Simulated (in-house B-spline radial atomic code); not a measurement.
What moves the levels of the radium ion Ra⁺ ([Rn] 7s1)? Method: Dirac-Hartree-Fock, average of configuration, Fermi nucleus of rms radius 5.7211 fm. Calculated with a B-spline radial code for spherical atoms.

Baseline run (computed): total energy -25027.7454 hartree, 1s1/2 at -3845.94 hartree, 7s1/2 at -9.4937 eV with <r> = 4.516 bohr.

Scaling the speed of light c (a factor of 100 is close to the non-relativistic limit):

| c/c0 | ΔE (hartree) | 7s1/2 level (eV) | 7s1/2 <r> (bohr) |
| --- | --- | --- | --- |
| 0.95 | -274.62 | -9.6489 | 4.449 |
| 0.98 | -102.72 | -9.55096 | 4.491 |
| 1.02 | 94.497 | -9.44177 | 4.54 |
| 2 | 1528.8 | -8.73897 | 4.891 |
| 100 | 1934.5 | -8.56513 | 4.989 |

Changing the nucleus:

```csv
nucleus,ΔE (eV)
Gaussian nucleus of rms radius 5.7211 fm,-2.86
uniform spherical nucleus of rms radius 5.7211 fm,0.603
Gaussian nucleus of rms radius 0.01 fm,-313
Fermi nucleus of rms radius 5.6067 fm,-9.44
Fermi nucleus of rms radius 5.8355 fm,9.53
```

A larger nucleus binds the electrons less, roughly as the density at the nucleus times the change of the nuclear <r²>. At equal rms radius the shape enters only through higher moments. A radius of 0.01 fm is nearly a point.

Question: The nuclear charge is raised by 0.1. What does the Hellmann-Feynman theorem predict for the energy, and what is found?

Answer: dE/dZ ≈ -Σ<1/r>, which is -726.906 at the start and -728.299 at the end; their mean times 0.1 is -72.76 hartree, and the two runs differ by -72.75 hartree.

Cost: 12 timed runs behind this needed 1.1 to 2.9 s of wall time each (median 1.5 s), on one thread (processor not recorded).
